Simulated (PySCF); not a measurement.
The vertical singlet excitations below were computed for one of the candidates. Method used: TDDFT B3LYP/def2-SVPD, vertical, gas phase, core orbitals frozen in the response in PySCF 2.14.0, density-fitted response routines. Geometries: PBE0-D3(BJ)/def2-SVP, one conformer each.

```csv
state,ν̃ (cm⁻¹),f,"main configurations (H = HOMO, L = LUMO)"
S1,45730,0.023,H→L (94%)
S2,50130,0.0032,"H-1→L (59%), H→L+1 (37%)"
S3,50740,0.091,"H→L+1 (56%), H-1→L (34%)"
S4,53260,0.021,"H→L+3 (46%), H→L+2 (45%)"
S5,53860,0.055,"H→L+3 (50%), H→L+2 (40%)"
S6,55310,0.0059,"H-1→L+1 (65%), H→L+4 (24%)"
S7,56020,0.224,"H→L+4 (68%), H-1→L+1 (19%)"
S8,57240,0.0036,"H-2→L (66%), H→L+5 (18%)"
S9,57660,0.016,"H→L+5 (58%), H-1→L+2 (23%), H-2→L (11%)"
S10,57870,0.0086,"H-1→L+2 (61%), H-2→L (13%), H→L+5 (12%)"
```

Triplets computed (Tamm–Dancoff): 5.12, 5.67, 5.81, 6.14 eV.

Question: Which structure fits? All have the formula C3H14OSi3.
A. `CC[C@H]([SiH3])[SiH2]O[SiH3]`
B. `CC(C)[Si@@H]([SiH3])O[SiH3]`
C. `CC(C)O[SiH]([SiH3])[SiH3]`
D. `CC[Si@@H](C)O[SiH2][SiH3]`
E. `CCC[SiH2]O[SiH2][SiH3]`

Answer: C. Its S1, at 5.67 eV, is the lowest among the candidates; the nearest of the others has S1 at 6.00 eV. S1 is HOMO→LUMO (94%). Löwdin shares by element: HOMO silicon 52%, oxygen 24% (atoms not listed hold the other 24%); LUMO silicon 61%, oxygen 6% (atoms not listed hold the other 33%). At the same level the other candidates give, for their lowest levels:
- `CC[Si@@H](C)O[SiH2][SiH3]`: 6.22 eV (f 0.005); 6.54 eV (f 0.003); 7.03 eV (f 0.018); 7.08 eV (f 0.020); 7.14 eV (f 0.030); T1 5.70 eV; HOMO -7.60, LUMO -0.37 eV
- `CC(C)[Si@@H]([SiH3])O[SiH3]`: 6.00 eV (f 0.008); 6.53 eV (f 0.002); 6.58 eV (f 0.010); 6.85 eV (f 0.026); 7.04 eV (f 0.111); T1 5.57 eV; HOMO -7.34, LUMO -0.42 eV
- `CC[C@H]([SiH3])[SiH2]O[SiH3]`: 6.60 eV (f 0.003); 6.91 eV (f 0.001); 7.01 eV (f 0.001); 7.33 eV (f 0.001); 7.52 eV (f 0.030); T1 6.39 eV; HOMO -7.80, LUMO -0.28 eV
- `CCC[SiH2]O[SiH2][SiH3]`: 6.04 eV (f 0.012); 6.55 eV (f 0.001); 6.85 eV (f 0.010); 6.95 eV (f 0.021); 7.09 eV (f 0.019); T1 5.52 eV; HOMO -7.55, LUMO -0.53 eV

Conformer computed: `[CH3:1][CH:2]([CH3:3])[O:4][SiH:5]([SiH3:6])[SiH3:7]`: C1–C2–O4–Si5 101°, C2–O4–Si5–Si6 -176°.

Timing: 5 timed runs behind this (TDDFT B3LYP/def2-SVPD; inputs of 21 atoms) took 4 to 12 min of wall time each (median 7.3 min), on one thread of various Arm Neoverse and Intel Xeon processors. The hosts were shared, so the times are rough.
